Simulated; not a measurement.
Reactions of `C=CNC(=C)S`.

Gas-phase electronic energies from the program, PBE0-D4/def2-TZVP geometries. CCSD(T)/CBS adds triple-zeta CCSD(T) − MP2 to the extrapolated MP2 energy (def2 sets, frozen cores). This one scheme is used for every species, atoms too. Open shells (•) are unrestricted, without spin–orbit coupling. Spin–orbit coupling would lower the free atoms: a little for C, S. Bonds to Se are less sure, by a few kJ/mol each and by 10 to 20 or more in all where they break to atoms, as the def2 sets lack core-valence functions. Scalar relativity is left out up to krypton. Each species was taken in one conformer, which may not be the lowest.

```
                                          reaction  CCSD/CBS(def2) (kcal/mol)  CCSD(T)/CBS(def2) (kcal/mol)
                     `C=CNC(=C)S` → `C/C(C=S)=C/N`                      -12.4                         -13.6
              `C=CNC(=C)S` → 4 C• + 7 H• + N• + S•                     1211.8                        1235.0
`C=CNC(=C)S` + `OC[SeH]` → `C=C[Se]CO` + `C=C(N)S`                       -1.9                          -1.9
     `C=CNC(=C)S` + `BNCO` → `BNCOC=C` + `C=C(N)S`                        3.6                           3.9
                       `C=CNC(=C)S` → `C=C(C)SC=N`                       -5.8                          -6.3
                      `C=CNC(=C)S` → `C#CC(C)(N)S`                       12.0                          12.4
                          `C=CNC(=C)S` → `CNCC#CS`                       20.6                          21.8
```

Largest T1 diagnostic: 0.016, for `C/C(C=S)=C/N`.

Wall-clock times of runs on species here (7 to 14 atoms): PBE0-D4/def2-TZVP relaxation (10 runs), 20 s to 2.5 min each; PBE0-D4/def2-TZVP vibrational analysis (6 runs), 61 s to 8.1 min each. They ran on 2 to 4 threads of various AMD EPYC, Arm Neoverse and Intel Xeon processors (where recorded). Some hosts were shared with other jobs. The program was a development build.
